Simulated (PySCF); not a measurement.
C5H4F2N (doublet state).
Structure used (GFN2-xTB), in Å, numbered top down from 1:
```
atom  x, y, z in Å
F1     2.648    1.001    0.155
C2     1.908   -0.092    0.394
F3     2.569   -1.199    0.028
N4     0.585   -0.027    0.098
C5    -0.254   -1.110   -0.046
C6    -1.526   -0.646   -0.191
C7    -1.474    0.772   -0.118
C8    -0.172    1.124    0.069
H9     0.137   -2.107   -0.050
H10   -2.405   -1.241   -0.334
H11   -2.306    1.441   -0.201
H12    0.291    2.084    0.169
```

The hyperfine couplings belong to this conformer and change with its torsions.

As a line formula: `F[C](F)n1cccc1` [radical].

Method: PySCF, UKS B3LYP, pcH-1 on C F H N, non-relativistic, mean-field spin-orbit, GIAO. Isolated species at its GFN2-xTB geometry (one conformer only). A GFN2-xTB geometry isn't a minimum of the functional, and hyperfine couplings can be far from their values at a DFT geometry. No stability test was run, so a lower SCF solution isn't excluded.

(1) Give the principal g shifts and their parts.

(2) What effective moment and Curie constant follow for a powder?

(3) What are the electron Larmor frequencies g μB B/h along the three axes at 350 mT?

(4) At 9.794 GHz, how far is the centre of the isotropic spectrum from where a free electron (g = 2.002319) resonates?

(5) In a frozen sample, at which fields do the three g values resonate at 9.5, 34, 94 and 263 GHz (hyperfine left aside), and which band first spreads them over more than twice a line width of 0.3 mT?

Answers

(1) 
| Δg (ppm) | 1 | 2 | 3 |
| --- | --- | --- | --- |
| relativistic mass correction | -247 | -247 | -247 |
| gauge correction | 25 | 18 | 17 |
| orbital Zeeman/spin–orbit | -242 | 1543 | 1726 |
| total | -463 | 1314 | 1496 |

So g = 2.00186, 2.00363, 2.00382 and g_iso = 2.00310; the tensor is close to axial: the two nearest values differ by 9 % of g3 − g1. 

(2) With the mean of g² = 4.0124 and S(S+1) = 0.75: μ_eff = √(⟨g²⟩S(S+1)) = 1.735 μB and χT = 0.12505·⟨g²⟩·S(S+1) = 0.376 cm³ K/mol (cgs; spin-Hamiltonian part alone).

(3) 9.8065, 9.8152, 9.8161 GHz for g1, g2 and g3, a range of 9.6 MHz.

(4) B = hν/(g μB) with μB/h = 13.99624 MHz/mT gives 349.47 mT for the free electron and 349.34 mT at g_iso, 0.14 mT lower.

(5) 
```csv
band,GHz,B(g3) mT,B(g2) mT,B(g1) mT,spread mT
X,9.5,338.73,338.76,339.06,0.33
Q,34.0,1212.30,1212.41,1213.49,1.19
W,94.0,3351.65,3351.95,3354.93,3.28
J,263.0,9377.49,9378.34,9386.67,9.18
```

The spread grows in proportion to the frequency. Q band is the first where it exceeds 0.6 mT.

The largest Mulliken spin population is on C2 (+0.77). The angles at C2 add up to 345.4°, so it is pyramidal.

The HOMO–LUMO gaps are 5.75 eV among the α and 4.49 eV among the β orbitals.

On one thread, Arm Neoverse V2 (aarch64), on a shared host, this took 46 s of wall time (grids of density and orbitals included) and 0.86 GiB of memory at its peak.
